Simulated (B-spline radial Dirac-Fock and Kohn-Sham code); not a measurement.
Electron momentum distribution of U³⁹⁺: Compton profiles

System: the U³⁹⁺ ion, configuration [Kr] 4d10 4f7.

Method: the impulse approximation on configuration-average Dirac-Fock orbitals. Computed with an atomic code on a B-spline grid. pz is in atomic units of momentum; subshell profiles are per electron, for a selection of subshells; open shells are spread over both j values by their weights.

| pz | J total | J 3d3/2 | J 4p3/2 | J 4f5/2 | J 4f7/2 |
| --- | --- | --- | --- | --- | --- |
| 0 | 2.230 | 0.0242 | 0.0742 | 0.0416 | 0.0421 |
| 0.6 | 2.224 | 0.0242 | 0.0741 | 0.0416 | 0.0421 |
| 0.8 | 2.219 | 0.0242 | 0.0741 | 0.0416 | 0.0421 |
| 1 | 2.213 | 0.0242 | 0.0740 | 0.0416 | 0.0421 |
| 1.2 | 2.206 | 0.0242 | 0.0739 | 0.0416 | 0.0421 |
| 1.4 | 2.197 | 0.0242 | 0.0737 | 0.0416 | 0.0421 |
| 1.6 | 2.187 | 0.0242 | 0.0735 | 0.0416 | 0.0421 |
| 1.8 | 2.176 | 0.0242 | 0.0731 | 0.0416 | 0.0421 |
| 2 | 2.163 | 0.0242 | 0.0726 | 0.0416 | 0.0421 |
| 2.5 | 2.123 | 0.0242 | 0.0706 | 0.0416 | 0.0421 |
| 3 | 2.074 | 0.0242 | 0.0675 | 0.0416 | 0.0420 |
| 4 | 1.947 | 0.0241 | 0.0578 | 0.0414 | 0.0419 |
| 5 | 1.785 | 0.0241 | 0.0450 | 0.0409 | 0.0413 |
| 7 | 1.410 | 0.0239 | 0.0207 | 0.0373 | 0.0375 |
| 10 | 0.9212 | 0.0226 | 0.00689 | 0.0258 | 0.0257 |
| 15 | 0.4968 | 0.0174 | 0.00545 | 0.00895 | 0.00868 |
| 20 | 0.2975 | 0.0110 | 0.00206 | 0.00253 | 0.00240 |
| 30 | 0.1231 | 0.00319 | 0.000435 | 0.000210 | 0.000191 |
| 40 | 0.05938 | 0.000835 | 0.000378 | 2.34e-05 | 2.03e-05 |
| 60 | 0.01953 | 7.26e-05 | 0.000113 | < 1e-6 | < 1e-6 |
| 100 | 0.004621 | 1.89e-06 | 8.20e-06 | < 1e-6 | < 1e-6 |

J(0) = 2.230. The 4d5/2 subshell gives the largest part, 15 %.

Mean momentum ⟨p⟩ by subshell (a.u.): 1s1/2 111, 2s1/2 39.6, 2p1/2 51.3, 2p3/2 41.3, 3s1/2 19.7, 3p1/2 23.4, 3p3/2 20.5, 3d3/2 24.6, 3d5/2 23.7, 4s1/2 11.1, 4p1/2 12.5, 4p3/2 11.3, 4d3/2 12.8, 4d5/2 12.5, 4f5/2 13.9, 4f7/2 13.7.
